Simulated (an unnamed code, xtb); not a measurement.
One start, two levels: HfCl3(OH), start shape: square pyramidal with the centre at the apex.

```xyz
6

Hf    -0.1577     0.5936     0.6590
Cl    -0.6378     1.6428    -1.7719
Cl    -2.8249     0.2688     0.5136
Cl    -0.3804    -1.9454     1.5217
O      1.5513    -0.4201    -0.5789
H      2.4495    -0.1396    -0.3436
```
Charge 0, spin multiplicity 1.

With GFN2-xTB as run in xtb 6.7.1 the first stationary point (minimum) lies 53.3 kcal/mol below the start; the intended bonds are there, in a shape that is four-coordinate with largest angles of 118° and 118°; point group Cs.

### Question
What does PBE0/def2-TZVP with def2 ECPs, restricted (unnamed code) give from the same start?

### Answer
The same connectivity: the first stationary point (minimum) lies 147.9 kcal/mol below the start; the intended bonds are there, in a shape that is tetrahedral; point group C3v.
Bonds (Å): Hf1–Cl2 2.338, Hf1–Cl3 2.338, Hf1–Cl4 2.338, Hf1–O5 1.882, O5–H6 0.953; angles (°): Cl2–Hf1–Cl3 109.8, Cl2–Hf1–Cl4 109.8, Cl2–Hf1–O5 109.2, Cl3–Hf1–Cl4 109.8, Cl3–Hf1–O5 109.2, Cl4–Hf1–O5 109.2, Hf1–O5–H6 179.9. Spin–orbit coupling is left out, which matters for heavy atoms. Bonds are judged by distance (1.2 times the sum of covalent radii, 1.32 for bridging hydrogen, 1.5 where pieces are held stiffly; atoms across a flat four-ring of two O, N, S or halogen bridges, and doubly bridged s-block atoms, are not joined).
